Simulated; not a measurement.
Results of a calculation; reference values are marked as such.
The hassium ion Hs2+ inside a hard spherical wall (all orbitals vanish at R), configuration held at [Rn] 5f14 6d5 7s1 and not refilled when levels cross. Code: a radial shooting solver on a logarithmic mesh with Libxc functionals. Model: scalar-relativistic Kohn-Sham, r2SCAN, spin-polarised, spherical densities, finite nucleus; open shells are filled with parallel spins first (spin-orbit coupling, left out, can overturn this in heavy ions); meta-GGA in the generalised Kohn-Sham scheme; Fermi nuclear charge, rms radius 5.97 fm (estimated from 0.836 A^(1/3) + 0.57 fm). Eigenvalues in eV for spin up, with the zero of energy where the potential of the charges vanishes at infinity; a dash marks a level that is unbound or too diffuse for the functional's potential to be trusted. A positive occupied level is held by the wall or, in an anion where self-interaction has pushed it up, behind a barrier. The pressure on the wall is -dE/dV.

R (bohr)  E (hartree)  kinetic (hartree)    e(6p)    e(5f)    e(7s)    e(6d)  e(7p, empty)  e(7d, empty)  pressure (GPa)
free      -42529.7112          54627.554  -68.755  -63.155  -25.527  -24.887       -14.203             -               0
20        -42529.7112          54627.554  -68.755  -63.155  -25.527  -24.887       -14.203             -        < 0.0001
10        -42529.7112          54627.554  -68.755  -63.155  -25.527  -24.887       -14.202        -5.936        < 0.0001
8         -42529.7112          54627.554  -68.753  -63.154  -25.526  -24.886       -14.175        -5.215         0.00229
7         -42529.7109          54627.558  -68.743  -63.142  -25.516  -24.876       -14.079        -4.196          0.0299
6         -42529.7086          54627.589  -68.670  -63.064  -25.439  -24.812       -13.679        -1.973           0.374
3.5       -42529.2235          54630.732  -64.232  -57.895  -17.583  -19.904         2.729        31.968             189
3         -42528.3306          54635.433  -59.847  -52.645   -6.715  -13.969        20.955        59.808             762
2.5       -42525.4987          54649.131  -50.130  -41.652   21.057    0.296        62.500        116.10            3670
2         -42514.8925          54696.224  -22.872  -15.579   100.20   40.153        167.84        245.60           23300
1.5       -42464.0222          54897.160   81.637   59.476   364.57   181.60        486.89        606.85          223000

Time and hardware: 11 timed runs behind this needed 0.24 to 0.26 s of wall time each (median 0.25 s), on one thread (processor not recorded).
